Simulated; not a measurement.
A geometry optimisation was started from the structure below. [SeH3]+, start shape: T-shaped.

```xyz
4

Se    -0.3665     0.0000     0.0000
H     -0.3665     0.0000     1.4658
H     -0.3665     0.0000    -1.4658
H      1.0994     0.0000     0.0000
```
Charge +1, spin multiplicity 1.

Method: frozen-core CCSD(T)/def2-TZVP, restricted as run.

After 6 energy evaluations the energy has fallen by 132.8 kJ/mol and the intended bonds are there, in a shape that is trigonal planar. The end point (D3h): first-order saddle, 1132i cm⁻¹. The lowest imaginary mode moves mainly H2, H3, H4.
Displaced along the imaginary mode, the structure relaxes by a further 159.1 kJ/mol and now the bonds are those of the previous point, in a shape that is pyramidal, angles summing to 279° (now against before: sorted bond angles differing by up to 27°). The end point (C3v): minimum.

Final geometry:
Bond lengths (Å): Se1–H2 1.478, Se1–H3 1.478, Se1–H4 1.478; angles (°): H2–Se1–H3 92.9, H2–Se1–H4 92.9, H3–Se1–H4 92.9.

Bonds are judged by distance (1.2 times the sum of covalent radii, 1.32 for bridging hydrogen, 1.5 where pieces are held stiffly; atoms across a flat four-ring of two O, N, S or halogen bridges, and doubly bridged s-block atoms, are not joined).
